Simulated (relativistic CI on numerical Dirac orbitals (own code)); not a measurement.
**No LXXXIX: sensitivity of the levels to the model**

Base calculation: Dirac-Coulomb-Breit CI, orbitals from a KLI potential per configuration, model QED (radiative potential, 1s self-energy scaled to tabulated hydrogen-like ionisation energies), unscaled Slater integrals.

Configuration list (outside the closed core [Ne]): 3s2 3p2, 3s2 3p 3d, 3s 3p3, 3s2 3d2, 3p4, 3s 3p2 3d, 3p2 3d2, 3s 3p 3d2, 3p3 3d, 3s2 3d 4s, 3s2 3d 4p, 3s2 3p 4s, 3s 3p 3d 4s, 3s2 3p 4p, 3p3 4s, 3s 3p 3d 4p, 3s2 3p 4d, 3s2 3p 4f, 3p3 4p, 3s 3p2 4s, 3p2 3d 4s, 3s 3p2 4p, 3p2 3d 4p, 3s 3p2 4d, 3s 3p2 4f, 3s2 4s2, 3s2 3p 5s, 3s2 4s 4p, 3s2 3p 5p, 3s2 3p 5d, 3s2 3p 5f, 3s2 4p2, 3s2 3p 5g, 3s 3p 4s2, 3s 3p 4s 4p, 3s 3p2 5s. Levels of other configurations are missing.

The lowest level and the first level of each name with at least 55 % of one term (blank where a level has no safe partner in the second run):

```tsv
Level	Base (eV)	Shift (eV)
3s2 3p2 3P_0	0.00	0.00
3s2 3p2 3P_1	1771.66	+0.01
3s2 3p2 1D_2	1784.05	+0.01
3s2 3p 3d 3F°_2	2101.30	-0.65
3s2 3p2 3P_2	3569.43	+0.01
3s2 3p2 1S_0	3600.22	+0.01
3s 3p3 3D°_3	3847.85	+0.18
3s 3p3 3P°_0	3858.29	+0.02
3s2 3p 3d 3P°_0	3951.60	-0.44
3s 3p2 3d 5D_0	4137.61	-0.37
3s2 3p 3d 3F°_4	4250.88	-0.65
3s2 3p 3d 3D°_3	4296.09	-0.65
3s2 3p 3d 1P°_1	4313.98	-0.65
3s 3p2 3d 3G_5	4527.21	-0.40
```

At this charge energies of transitions that change n are usually good to better than 1 %, and those within a shell (Δn = 0) to a few per cent.

(1) One thing was changed in a second run, which moved the levels as shown. Which?
A. QED terms removed
B. valence Slater integrals scaled by 0.9
C. one mean potential for all configurations
D. Breit term removed
E. configuration mixing switched off

Results:

(1) C. One mean potential for all configurations. One potential for all configurations removes the relaxation of the orbitals, which moves whole configurations and changes the integrals a little.

LS names give the leading component of a level, which can be under half, so a name can repeat, a term be missing and a line seem to break the LS rules.

Time and hardware: of two timed runs behind this, the shorter needed 2.4 s of wall time and the longer 2.9 s, on one thread (processor not recorded).
